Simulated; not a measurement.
Si$_{2}$ (SMILES [Si]=[Si]), triplet, at a GFN2-xTB geometry, with bond 2-1 at 1.4 times its length.

The program was given this input:
Input:
```yaml
crystal:
  periodic: [false, false, false]
  atoms:
    - {symbol: Si, position_ang: [-0.00000000, -0.00000000, -1.08705761]}
    - {symbol: Si, position_ang: [0.00000000, 0.00000000, 1.95670370]}
basis:
  gaussian:
    orbitals: def2-SVP
correlation: {method: sc_nevpt2, electrons: all, active_space: {window: {electrons: 4, orbitals: 4}}}
magnetization: {spin_polarized: false, initial_magnetization: 2}
```

**Question.** What is the computed number of basis functions (unnamed code with SC-NEVPT2/def2-SVP, CASSCF(4,4))?

**Answer.** 36

**Question.** Give the total energy at the level SC-NEVPT2/def2-SVP, CASSCF(4,4).

**Answer.** -577.645087 Ha
